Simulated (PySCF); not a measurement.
Cartesian coordinates (Å):
SMILES: CCCN
```xyz
13

C      1.7006     0.2367    -0.2248
C      0.3061    -0.3394    -0.3994
C     -0.7247     0.3297     0.5003
N     -2.0862    -0.1647     0.3937
H      2.0489     0.1196     0.8054
H      2.4252    -0.2551    -0.8772
H      1.7171     1.3053    -0.4567
H      0.3172    -1.4154    -0.1880
H     -0.0128    -0.2358    -1.4434
H     -0.4101     0.2307     1.5453
H     -0.7389     1.4059     0.2945
H     -2.1183    -1.1549     0.6064
H     -2.4240    -0.0626    -0.5561
```
Charge 0, spin multiplicity 1.

### Question
What dipole moment, HOMO–LUMO gap and total energy does PBE0-D3(BJ)/def2-TZVP (PySCF) give?

### Answer

| Property | Value |
|---|---|
| dipole moment | 1.39 D |
| HOMO–LUMO gap | 7.88 eV |
| total energy | -174.3440 Ha |
